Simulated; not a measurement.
Species: Cl V. Configuration: [Ne] 3s2 3p1.

All-electron calculation, non-relativistic Kohn-Sham, TASK exchange with Perdew-Wang LDA correlation, spin-unpolarised, spherical densities, point nucleus; meta-GGA in the generalised Kohn-Sham scheme. Program: a radial shooting solver on a logarithmic mesh with Libxc functionals.

Energy parts (hartree):
| part | energy |
|---|---|
| total | -455.12259 |
| kinetic | 454.34588 |
| electron-nucleus | -1052.63084 |
| Hartree | 169.30737 |
| exchange-correlation | -26.14501 |

Orbitals (lengths in bohr, moments of r in powers of bohr; r(90%) holds 90 % of the orbital's charge):
orbital  occ.  eigenvalue (hartree)      <r>    <r^2>  r(90%)
1s          2             -103.7569  0.09161  0.01129   0.164
2s          2             -11.81703   0.4440   0.2340   0.693
2p          6              -9.57734   0.4042   0.2031   0.669
3s          2              -2.73575    1.374    2.146    2.02
3p          1              -2.17987    1.452    2.423    2.16

The highest occupied level is 3p at -59.317 eV. The electron density at the nucleus is 3226 e/bohr^3. Virial ratio -V/T = 2.00171. For comparison, the ionisation energy in NIST's Atomic Spectra Database is 67.7 eV (semi-empirical). In exact Kohn-Sham theory the highest level is minus the ionisation energy, but local and semilocal functionals leave it too shallow, through self-interaction and a potential that decays too fast; potentials with the right tail come closer. Summed over all electrons, <r^2> = 8.425 bohr^2, which gives a Langevin (diamagnetic) susceptibility term of -6.67 x 10^-6 cm^3/mol. The density falls to 0.001 e/bohr^3 at r = 2.83 bohr.

Beside tabulated values, note that spin-unpolarised runs miss the spin-polarisation part of the exchange energy of open shells.

Empty levels of this run are not shown, since the potential may be unsettled where no density lies.

The calculation behind this took 0.07 s of wall time on one thread (processor not recorded).
